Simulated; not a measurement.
Consider the ligand exchange at the Si–Te bond: `[CH3][AlH][Te][SiH3]` + `[NH2][In]([OH])[SH]` → `[NH2][In]([SH])[O][SiH3]` + `[CH3][AlH][TeH]`.

Program: an electronic-structure code. Geometries: PBE0-D4/def2-TZVP. ΔE: electronic, gas phase. CCSD(T)/CBS is the MP2 limit (def2-TZVPP, def2-QZVPP) plus CCSD(T) − MP2 in def2-TZVPP, frozen cores. DFT in def2-TZVPP. def2 core potentials past Kr. For In, Te outer-core shells are correlated without core-valence functions, which leaves a few kJ/mol of doubt a bond. One conformer a species, not always the lowest.

```csv
level,ΔE (kJ/mol)
PBE,-27.7
MP2/CBS(def2),-36.2
```

Q: What does CCSD(T)/CBS give? (An estimate is asked.)

A: the program gave: -42.9 kJ/mol. The listed levels differ from it by 15.2, 6.7 kJ/mol.

Largest T1 diagnostic among the species: 0.015.

The D4 term adds +4.8 kJ/mol with B3LYP and +2.5 kJ/mol with PBE0; it sums over pairs of atoms, weighted by their polarisabilities, and B3LYP, whose exchange is more repulsive, gets the larger term. In def2-TZVPP, CCSD(T) changes the Hartree–Fock value by +20.4 kJ/mol (the triples alone add +3.9 kJ/mol) and MP2 changes it by +27.1 kJ/mol. From PBE to PBE0 (25 % exact exchange), in def2-TZVPP and without D4, ΔE moves by −5.4 kJ/mol.

B3LYP here is the variant with VWN-RPA as its local correlation; programs differ in this.

CCSD(T)/CBS has its own doubt, a few kJ/mol and more with outer-core shells, so smaller differences from it don't rank the levels.

Wall-clock times of runs on species here (8 to 11 atoms): PBE0-D4/def2-TZVPP single point (4 runs), 2 to 15 s each; PBE0-D4/def2-TZVP vibrational analysis (2 runs), 84 s to 1.9 min each. They ran on 2 to 4 threads of various AMD EPYC and Arm Neoverse processors (where recorded). Some hosts were shared, so the times are rough. The program was a development build.
